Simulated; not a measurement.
Species: Sc+. Configuration: [Ar] 3d1 4s1.

All-electron calculation, Dirac Kohn-Sham, PBE, spin-unpolarised, spherical densities, finite nucleus; open shells fill j = l - 1/2 first; Fermi nuclear charge, rms radius 3.5459 fm. Program: a radial shooting solver on a logarithmic mesh with Libxc functionals.

Energy parts (eV):
part                      energy
total                 -20784.288
kinetic                20967.352
electron-nucleus      -49264.201
Hartree                 8566.624
exchange-correlation   -1054.063

Orbitals (lengths in bohr, moments of r in powers of bohr; r(max) is where P^2 peaks):
| orbital | occ. | eigenvalue (eV) | <r> | <1/r> | <r^2> | r(max) | small-component weight |
|---|---|---|---|---|---|---|---|
| 1s1/2 | 2 | -4403.680 | 0.07304 | 20.77 | 0.007176 | 0.04780 | 5.65e-03 |
| 2s1/2 | 2 | -481.2211 | 0.3433 | 4.307 | 0.1396 | 0.2836 | 9.65e-04 |
| 2p1/2 | 2 | -398.2616 | 0.3059 | 4.235 | 0.1157 | 0.2309 | 9.44e-04 |
| 2p3/2 | 4 | -393.6192 | 0.3085 | 4.186 | 0.1175 | 0.2330 | 9.35e-04 |
| 3s1/2 | 2 | -62.0198 | 1.075 | 1.306 | 1.333 | 0.9270 | 1.93e-04 |
| 3p1/2 | 2 | -40.9471 | 1.162 | 1.180 | 1.591 | 0.9645 | 1.64e-04 |
| 3p3/2 | 4 | -40.4372 | 1.170 | 1.170 | 1.613 | 0.9708 | 1.62e-04 |
| 3d3/2 | 1 | -9.9821 | 1.698 | 0.8013 | 3.786 | 1.089 | 8.31e-05 |
| 3d5/2 | 0 | -9.9492 | 1.703 | 0.7992 | 3.805 | 1.092 | 8.28e-05 |
| 4s1/2 | 1 | -9.7254 | 3.369 | 0.3862 | 12.90 | 2.922 | 2.55e-05 |

The highest occupied level is 4s1/2 at -9.725 eV. The configuration is held as typed, so some empty levels lie below it. The electron density at the nucleus is 7260 e/bohr^3.

Run time: the calculation behind this took 0.12 s on one thread of Arm Neoverse N1. The host was shared with other jobs, which can slow a run.
